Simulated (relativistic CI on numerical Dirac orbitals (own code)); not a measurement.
Level scheme of Sg35+

These numbers are calculated, not measured: Dirac-Coulomb-Breit CI, orbitals from a KLI potential per configuration, QED by a radiative potential, unscaled Slater integrals (own radial code, finite nucleus).

Configurations in the expansion (outside the closed core [Kr] 4d10 4f14): 5s2.5p6.5d3, 5s2.5p6.5d2.5f, 5s2.5p5.5d4, 5s2.5p6.5d2.5g, 5s2.5p6.5d2.6s, 5s.5p6.5d4, 5s2.5p6.5d.5f.6s, 5s2.5p6.5d2.6p, 5s.5p6.5d3.5f, 5s2.5p6.5d.5f.5g, 5s2.5p6.5d.5f2, 5s2.5p6.5f3, 5s2.5p6.5f2.5g, 5s2.5p6.5f2.6s, 5s2.5p6.5f2.6p, 5s2.5p6.5d.5g2, 5s2.5p6.5f.5g2, 5s2.5p6.5g3, 5s2.5p6.5g2.6s, 5s2.5p6.5g2.6p, 5s2.5p6.5d.6s2, 5s2.5p6.5f.6s2, 5s2.5p6.5g.6s2, 5s2.5p6.6s2.6p, 5p6.5d5, 5p5.5d6, 5s2.5p6.5d.5f.6p, 5s2.5p6.5f.5g.6p, 5s2.5p6.5f.6s.6p, 5s2.5p6.5f.6p2. Double excitations out of closed p, d and f shells are left out; levels of such configurations are missing from the list, as are those of other unlisted configurations, and high levels can miss mixing partners. These lack a partner that the ground configuration has and come out too high: 5s.5p6.5d3.5f.

The lowest level is 5s2.5p6.5d3 4F_3/2, with 41 % of that term; Hund's rules for 5s2.5p6.5d3 give 4F with J = 3/2, in agreement.

| No. | Configuration | Term | J | E (eV) | % | Next component (%) | Landé g | Lifetime (s) |
| --- | --- | --- | --- | --- | --- | --- | --- | --- |
| 1 | 5s2.5p6.5d3 | 4F | 3/2 | 0.000 | 41 | 41 2D | 0.745 |  |
| 2 | 5s2.5p6.5d3 | 4F | 5/2 | 25.818 | 80 | 18 2D | 1.062 | 4.95e-06 |
| 3 | 5s2.5p6.5d3 | 4P | 3/2 | 27.394 | 38 | 33 4F | 1.167 | 6.36e-06 |
| 4 | 5s2.5p6.5d3 | 4P | 1/2 | 29.035 | 57 | 43 2P | 1.798 | 1.67e-05 |
| 5 | 5s2.5p6.5d3 | 2G | 7/2 | 29.206 | 50 | 29 4F | 1.039 | 1.37e-03 |
| 6 | 5s2.5p6.5d3 | 2H | 9/2 | 29.322 | 48 | 41 2G | 1.035 | 1.87e+02 |
| 7 | 5s2.5p6.5d3 | 2D | 5/2 | 36.113 | 48 | 28 4P | 1.225 | 5.89e-05 |
| 8 | 5s2.5p6.5d3 | 4F | 7/2 | 54.323 | 70 | 28 2G | 1.135 | 2.84e-06 |
| 9 | 5s2.5p6.5d3 | 4F | 9/2 | 56.059 | 49 | 40 2H | 1.136 | 4.84e-06 |
| 10 | 5s2.5p6.5d3 | 4P | 3/2 | 56.915 | 40 | 37 2D | 1.107 | 2.53e-06 |
| 11 | 5s2.5p6.5d3 | 2P | 1/2 | 57.823 | 57 | 43 4P | 1.532 | 3.78e-06 |
| 12 | 5s2.5p6.5d3 | 4P | 5/2 | 58.123 | 45 | 32 2D | 1.322 | 4.50e-06 |
| 13 | 5s2.5p6.5d3 | 2H | 11/2 | 59.144 | 100 |  | 1.087 | 1.23e-05 |
| 14 | 5s2.5p6.5d3 | 2D | 5/2 | 61.095 | 44 | 43 2F | 1.086 | 7.70e-06 |
| 15 | 5s2.5p6.5d3 | 2F | 7/2 | 61.297 | 76 | 22 2G | 1.085 | 9.63e-06 |
| 16 | 5s2.5p6.5d3 | 2D | 3/2 | 66.940 | 82 | 13 2P | 0.869 | 5.36e-06 |
| 17 | 5s2.5p6.5d3 | 2G | 9/2 | 84.384 | 48 | 40 4F | 1.173 | 2.46e-06 |
| 18 | 5s2.5p6.5d3 | 2P | 3/2 | 87.909 | 44 | 39 2D | 1.160 | 2.36e-06 |
| 19 | 5s2.5p6.5d3 | 2D | 5/2 | 90.913 | 58 | 22 2F | 1.175 | 2.05e-06 |
| 20 | 5s2.5p5.5d4 | 4P° | 3/2 | 145.501 | 21 | 19 4D° | 1.434 | 9.00e-11 |
| 21 | 5s2.5p5.5d4 | 4D° | 5/2 | 168.383 | 26 | 26 6D° | 1.491 | 8.84e-11 |
| 22 | 5s2.5p5.5d4 | 4P° | 1/2 | 171.477 | 28 | 23 2P° | 1.745 | 4.73e-11 |
| 23 | 5s2.5p5.5d4 | 4D° | 7/2 | 171.725 | 24 | 21 2F° | 1.272 | 9.04e-11 |
| 24 | 5s2.5p5.5d4 | 4F° | 9/2 | 172.026 | 29 | 21 4G° | 1.210 | 1.10e-10 |
| 25 | 5s2.5p5.5d4 | 2D° | 3/2 | 172.111 | 26 | 22 4F° | 1.291 | 9.72e-11 |
| 26 | 5s2.5p5.5d4 | 4G° | 11/2 | 174.211 | 32 | 28 2H° | 1.155 | 2.05e-10 |
| 27 | 5s2.5p5.5d4 | 2G° | 7/2 | 174.551 | 23 | 20 2F° | 1.082 | 7.39e-11 |
| 28 | 5s2.5p5.5d4 | 4F° | 5/2 | 176.301 | 24 | 22 2F° | 1.049 | 7.95e-11 |
| 29 | 5s2.5p5.5d4 | 4D° | 3/2 | 177.356 | 22 | 18 4P° | 1.415 | 7.30e-11 |
| 30 | 5s2.5p5.5d4 | 4D° | 5/2 | 178.674 | 25 | 18 4F° | 1.250 | 6.39e-11 |
| 31 | 5s2.5p5.5d4 | 2G° | 9/2 | 180.125 | 31 | 21 4F° | 1.128 | 2.25e-10 |
| 32 | 5s2.5p5.5d4 | 4F° | 7/2 | 180.936 | 25 | 23 2F° | 1.145 | 1.47e-10 |
| 33 | 5s2.5p5.5d4 | 4G° | 5/2 | 183.637 | 31 | 31 2F° | 0.832 | 3.22e-12 |
| 34 | 5s2.5p5.5d4 | 2D° | 3/2 | 187.433 | 32 | 25 4F° | 0.823 | 2.03e-12 |
| 35 | 5s2.5p5.5d4 | 4D° | 1/2 | 187.504 | 33 | 27 2P° | 0.740 | 1.31e-12 |
| 36 | 5s2.5p5.5d4 | 6D° | 7/2 | 195.248 | 31 | 16 4D° | 1.363 | 6.65e-11 |
| 37 | 5s2.5p5.5d4 | 6D° | 9/2 | 195.721 | 30 | 15 4H° | 1.263 | 1.57e-10 |
| 38 | 5s2.5p5.5d4 | 6D° | 3/2 | 197.151 | 22 | 18 2P° | 1.467 | 4.12e-11 |
| 39 | 5s2.5p5.5d4 | 4P° | 1/2 | 197.519 | 32 | 30 4D° | 1.516 | 1.11e-10 |
| 40 | 5s2.5p5.5d4 | 4G° | 11/2 | 198.196 | 32 | 23 4H° | 1.201 | 1.90e-10 |
| 41 | 5s2.5p5.5d4 | 4F° | 5/2 | 198.971 | 24 | 22 6P° | 1.324 | 1.03e-10 |
| 42 | 5s2.5p5.5d4 | 4D° | 7/2 | 199.400 | 29 | 19 4F° | 1.143 | 4.59e-11 |
| 43 | 5s2.5p5.5d4 | 4H° | 13/2 | 200.260 | 45 | 45 4I° | 1.155 | 1.27e-10 |
| 44 | 5s2.5p5.5d4 | 4D° | 5/2 | 200.293 | 38 | 14 4F° | 1.289 | 2.66e-11 |
| 45 | 5s2.5p5.5d4 | 4F° | 7/2 | 201.023 | 28 | 25 4G° | 1.186 | 5.08e-11 |

Energies count from the lowest computed level; ° marks odd parity; lifetimes are radiative, by E1, M1, E2, M2, E3 decay to levels of this space only.

The mean weight of the leading LS term, summed over parents, in these 45 levels is 40 %, and that of the leading jj configuration (from the same eigenvectors) 96 %, so jj coupling describes them better and the LS labels are nominal.

At this charge energies of transitions that change n are usually good to better than 1 %, and those within a shell (Δn = 0) to a few per cent. Terms inside the open d or f shell come out 10 to 20 % too wide with unscaled integrals.

LS names give the leading component of a level, which can be under half, so a name can repeat, a term be missing and a line seem to break the LS rules.

Time and hardware: the run behind this took 4.9 s of wall time on one thread of Intel Xeon Platinum 8488C (Sapphire Rapids). The host was shared with other jobs, which can slow a run.
